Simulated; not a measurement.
Values are calculated unless marked as measured or tabulated.
Neutral flerovium, configuration [Rn] 5f13 6d7 7s2 7p6 (a chosen configuration; the ground configuration is not known).

Level of theory: Dirac Kohn-Sham, LDA (Slater exchange, Perdew-Wang correlation), spin-unpolarised, spherical densities, finite nucleus; open shells fill j = l - 1/2 first; Fermi nuclear charge, rms radius 6.1 fm (estimated from 0.836 A^(1/3) + 0.57 fm) (a radial shooting solver on a logarithmic mesh with Libxc functionals).

Energy parts (eV):
| part | energy |
|---|---|
| total | -1352856.39 |
| kinetic | 1971245.63 |
| electron-nucleus | -3781475.12 |
| Hartree | 476521.07 |
| exchange-correlation | -19147.96 |

Orbitals (lengths in bohr, moments of r in powers of bohr; r(max) is where P^2 peaks):
orbital	occ.	eigenvalue (eV)	<r^4>	<r^2>	<r>	r(max)
1s1/2	2	-200802.6	5.579e-08	0.0001324	0.009494	0.005027
2s1/2	2	-41183.14	6.588e-06	0.001871	0.03889	0.03345
2p1/2	2	-40242.85	3.364e-06	0.001188	0.02993	0.02145
2p3/2	4	-28243.64	0.00001082	0.002335	0.04370	0.03386
3s1/2	2	-11100.84	0.0002389	0.01243	0.1034	0.09667
3p1/2	2	-10616.05	0.0001903	0.01078	0.09527	0.08755
3p3/2	4	-7706.447	0.0004405	0.01675	0.1198	0.1115
3d3/2	4	-6920.713	0.0002637	0.01223	0.1020	0.08411
3d5/2	6	-6435.017	0.0003247	0.01373	0.1086	0.08991
4s1/2	2	-3217.647	0.004479	0.05591	0.2220	0.2143
4p1/2	2	-2974.992	0.004267	0.05393	0.2170	0.2081
4p3/2	4	-2140.820	0.008755	0.07788	0.2617	0.2519
4d3/2	4	-1757.461	0.008223	0.07362	0.2527	0.2378
4d5/2	6	-1625.441	0.009736	0.08034	0.2644	0.2489
4f5/2	6	-1122.768	0.007834	0.06829	0.2434	0.2026
4f7/2	8	-1083.670	0.008471	0.07122	0.2488	0.2073
5s1/2	2	-869.6748	0.06363	0.2142	0.4373	0.4256
5p1/2	2	-759.1134	0.06854	0.2208	0.4429	0.4282
5p3/2	4	-515.4154	0.1387	0.3144	0.5292	0.5096
5d3/2	4	-352.7672	0.1789	0.3508	0.5565	0.5247
5d5/2	6	-318.5629	0.2130	0.3828	0.5815	0.5472
5f5/2	6	-124.9819	0.4051	0.5013	0.6585	0.5815
5f7/2	7	-117.4029	0.4436	0.5241	0.6734	0.5934
6s1/2	2	-181.9837	1.010	0.8540	0.8761	0.8333
6p1/2	2	-140.2363	1.284	0.9551	0.9250	0.8686
6p3/2	4	-84.4717	2.904	1.430	1.132	1.051
6d3/2	4	-33.8153	6.909	2.125	1.370	1.209
6d5/2	3	-28.4295	8.823	2.390	1.452	1.273
7s1/2	2	-23.4927	27.33	4.333	1.969	1.776
7p1/2	2	-12.7779	53.62	5.906	2.287	1.989
7p3/2	4	-5.6276	191.5	10.90	3.092	2.591

The highest occupied level is 7p3/2 at -5.628 eV. Summed over all electrons, <r^2> = 104.1 bohr^2, which gives a Langevin (diamagnetic) susceptibility term of -82.5 x 10^-6 cm^3/mol. The density falls to 0.001 e/bohr^3 at r = 4.99 bohr. The electron density at the nucleus is 4.176e+07 e/bohr^3.

Time and hardware: the run behind this took 0.23 s of wall time on one thread (processor not recorded).
